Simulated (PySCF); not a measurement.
Electronic absorption of C5H13NSi

Species: C5H13NSi.
Geometry (GFN2-xTB, Å), atoms numbered from 1 in this order:
```xyz
20
C5H13NSi angstrom
C      3.3791   -0.0111    0.0928
N      2.1262    0.6390   -0.1985
Si     0.6293   -0.1854   -0.3450
C     -0.6354   -0.4489    1.0708
C     -1.7155    0.2990    0.2564
C     -2.7229   -0.6642   -0.3479
C     -0.8250    0.9395   -0.8283
H      4.2047    0.5477   -0.3522
H      3.5638   -0.1055    1.1683
H      3.3618   -1.0085   -0.3382
H      2.1177    1.5956    0.1214
H      0.8979   -1.3696   -1.1639
H     -0.3937    0.0766    1.9945
H     -0.9295   -1.4598    1.3448
H     -2.2499    1.0438    0.8532
H     -3.2968   -1.1636    0.4311
H     -3.4186   -0.1366   -0.9984
H     -2.2059   -1.4193   -0.9363
H     -1.2331    0.8423   -1.8300
H     -0.6596    1.9997   -0.6484
```

Theory: TDDFT B3LYP/def2-SVPD, vertical, gas phase, core orbitals frozen in the response (PySCF 2.14.0, density-fitted response routines).

```csv
state,λ (nm),E (eV),f,"main configurations (H = HOMO, L = LUMO)"
S1,220.7,5.62,0.015,H→L (97%)
S2,204.6,6.06,0.014,H→L+1 (93%)
S3,193.3,6.41,0.032,H→L+2 (88%)
S4,189.5,6.54,0.013,H→L+3 (88%)
S5,182.4,6.80,0.058,H→L+4 (93%)
S6,177.7,6.98,0.013,H-1→L (90%)
S7,173.6,7.14,0.011,H-1→L+1 (85%)
S8,171.7,7.22,0.0026,"H→L+5 (53%), H-2→L (35%)"
```

Triplets (Tamm–Dancoff): T1 5.38 eV, H→L (94%); T2 5.90 eV, H→L+1 (64%), H→L+2 (28%); T3 6.14 eV, H→L+2 (65%), H→L+1 (27%).

The lowest singlet lies at 5.62 eV (221 nm, ultraviolet) and is weak; its leading configuration is HOMO→LUMO (97%). The strongest level in the table is S5 at 6.80 eV (182 nm, f = 0.058). Löwdin shares by element: HOMO nitrogen 45%, carbon 23% or more, silicon 10% (atoms not listed hold the other 22%); LUMO carbon 23% or more, silicon 19%, hydrogen 9% or more, nitrogen 8% (atoms not listed hold the other 41%). Orbital energies (eV): HOMO-3 -8.69, HOMO-2 -7.86, HOMO-1 -7.51, HOMO -6.33, LUMO 0.30, LUMO+1 0.55, LUMO+2 0.93. The listed states span 1.60 eV, and the widest gap between neighbours is 0.44 eV (S1 to S2). The oscillator strengths of these states sum to 0.160; summed over the whole spectrum of an exact calculation they would give the number of electrons, 64 (Thomas–Reiche–Kuhn). The window holds the lowest 8 singlets.

One conformer stands for the species.

The TDDFT B3LYP/def2-SVPD run behind this (20 atoms in its input) needed 2.2 min of wall time on one thread of Intel Xeon at 2.5 GHz, with a peak memory of 0.97 GiB. The host was shared with other jobs, which can slow a run.
